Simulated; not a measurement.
## Cost against result

Saddle point of C2H7Cl4NSn, closed shell (SnCl₄ ([Cl][Sn]([Cl])([Cl])[Cl]) + C₂H₇N (CNC) → C₂H₆Cl₃NSn ([CH3][N]([CH3])[Sn]([Cl])([Cl])[Cl]) + HCl; bonds formed: Cl2–H6; dative contacts that become bonds: Sn1–N7; bonds broken: Sn1–Cl2, H6–N7), PBE0-D4/def2-TZVP structure:

```xyz
15
angstrom
Sn -0.8626 -0.6098 1.4283
Cl 2.5853 -1.3935 0.4308
Cl -1.1116 -2.8756 1.3398
Cl 0.1200 0.1192 3.3540
Cl -2.9492 0.3602 1.2599
H 1.4122 -0.6297 0.0400
N 0.2153 0.0438 -0.1985
C 0.4906 1.4794 -0.1810
C -0.3202 -0.4166 -1.4786
H -0.4107 2.0773 -0.3503
H 0.9383 1.7608 0.7736
H 1.2134 1.7029 -0.9707
H -0.4601 -1.4986 -1.4565
H -1.2692 0.0676 -1.7302
H 0.4086 -0.1877 -2.2608
```

Barriers are electronic and count from the start structure reached by relaxing down the imaginary mode.

Computed with an electronic-structure code (basis: as named in each row); correlated methods freeze the cores. Filled d shells of the heavier atoms are correlated. Core potentials replace the inner electrons of the atoms past krypton. The def2 sets are not built for correlating such inner shells, so the correlated values are less sure here. B3LYP uses VWN-RPA correlation. Extrapolation: Hartree–Fock as exp(−7.88 √X), correlation as X^−2.97.

Times are rough, for one single point on 4 threads of a shared host (AMD EPYC 7R13), with one NVIDIA H100 (or a share of it) where marked.

The estimate by CCSD(T) at an estimated basis limit (MP2 extrapolated from triple and quadruple zeta, plus CCSD(T) − MP2 in triple zeta) is 1.165 eV.

```csv
method,basis,time (s),barrier (eV),method less estimate
SPW92,def2-SVP,1,1.188,0.023
PBE-D4,def2-SVP,2,1.153,-0.011
BLYP-D4,def2-TZVPP,4 (H100),0.997,-0.168
PBE0-D4,def2-SVP,4,1.258,0.093
CCSD(T),def2-SVP,4 (H100),1.206,0.041
PBE-QIDH,def2-TZVPP,4 (H100),1.137,-0.028
PBE0-D4,def2-TZVPP,4 (H100),1.100,-0.065
wB97M-V,def2-TZVPP,5 (H100),1.199,0.034
SPW92,def2-TZVPP,5 (H100),1.026,-0.139
B3LYP-D4,def2-TZVPP,5 (H100),1.076,-0.089
B97M-V,def2-TZVPP,6 (H100),1.207,0.042
r2SCAN0-D4,def2-TZVPP,6 (H100),1.149,-0.015
PBE-D4,def2-TZVPP,6 (H100),1.001,-0.164
wB97X-V,def2-TZVPP,6 (H100),1.153,-0.012
r2SCAN-D4,def2-TZVPP,6 (H100),1.085,-0.079
BHLYP-D4,def2-TZVPP,6 (H100),1.206,0.042
CAM-B3LYP-D4,def2-TZVPP,7 (H100),1.096,-0.069
B2PLYP,def2-TZVPP,8 (H100),1.063,-0.102
RPA on PBE,def2-TZVPP,8 (H100),1.059,-0.106
MP2,def2-QZVPP,8 (H100),1.085,-0.080
wB97M-V,def2-SVP,11,1.355,0.190
CCSD(T),def2-TZVPP,27 (H100),1.086,-0.078
```

All methods are single points on the PBE0-D4 structures.

T1 diagnostic: at most 0.011.

The step is the kind of exchange with an N–H group that builds nitride films in atomic layer and chemical vapour deposition.

Labels in which every atom is bracketed show which atoms are joined, not bond orders.
